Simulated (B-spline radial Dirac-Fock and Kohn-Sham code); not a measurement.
How the binding energies of Db⁶²⁺ add up

System: dubnium as Db⁶²⁺, [Kr] 4d7 (predicted ground configuration); nuclear rms radius 5.9599 fm (A = 268).

Input of the calculation (task.json; shells as n, l, electrons):

```json
{"items": [{
  "Z": 105,
  "q": 62,
  "cfg": [[1, 0, 2], [2, 0, 2], [2, 1, 6], [3, 0, 2], [3, 1, 6], [3, 2, 10], [4, 0, 2], [4, 1, 6], [4, 2, 7]],
  "A": 268,
  "rrms": 5.9599,
  "do": ["binding"]
}]}
```

Run with: `python xray_run.py task.json out`

Method: relaxed Dirac-Fock hole states (ΔSCF) with Breit and QED corrections and a finite nucleus. Computed with a radial atomic solver. Correlation and solid-state effects are left out. Energies are counted from the vacuum level. Subshells whose hole state is unreliable or did not converge are left out.

All terms are in eV, carry their sign (relaxation lowers the binding energy) and add up to the binding energy; ⟨r⟩ is the mean radius of the orbital in the initial state.

```csv
subshell,−ε (Koopmans),relaxation,Gaunt,retardation,QED,binding energy,⟨r⟩ (bohr)
1s,165621.4,-80.44,-858.15,84.01,-414.41,164352.4,0.011
2s,35714.5,-33.31,-115.76,9.81,-75.34,35499.9,0.045
2p1/2,34711.3,-40.12,-189.94,15.56,-11.83,34485.0,0.036
2p3/2,27128.7,-31.03,-111.11,28.39,-11.03,27003.9,0.048
3s,12021.2,-9.53,-26.44,2.49,-17.83,11969.9,0.118
3p1/2,11566.1,-10.94,-41.41,2.76,-3.38,11513.1,0.110
3p3/2,9702.5,-8.12,-24.26,6.39,-3.33,9673.2,0.131
3d5/2,8677.9,-9.81,-13.22,1.96,0.22,8657.1,0.118
4s,5497.1,-1.64,-8.78,0.96,-5.77,5481.9,0.242
4p1/2,5281.6,-1.84,-13.24,0.99,-1.05,5266.5,0.236
4p3/2,4668.2,-1.34,-7.74,2.23,-1.12,4660.2,0.267
4d,4287.0,-1.47,-4.71,0.79,0.13,4281.7,0.263
```

For the deepest level, K (1s), the Breit terms make up -0.471 % of the binding energy, QED -0.252 % and orbital relaxation -0.049 %.

Going to the tabulated ground configuration of the next ion removes an electron from N4,5 (4d), computed at 4281.7 eV. NIST lists 4237 ± 15 eV as the ionisation energy of this species (theoretical), -44.75 eV from the computed value. Where a p, d or f shell is open in either ion the computed value averages over both j values and all terms, while the table refers to the lowest levels; that difference holds spin-orbit splitting (largest in heavy or highly charged ions), term energies where several electrons share open shells, and correlation, and it can reach 10 % or more.
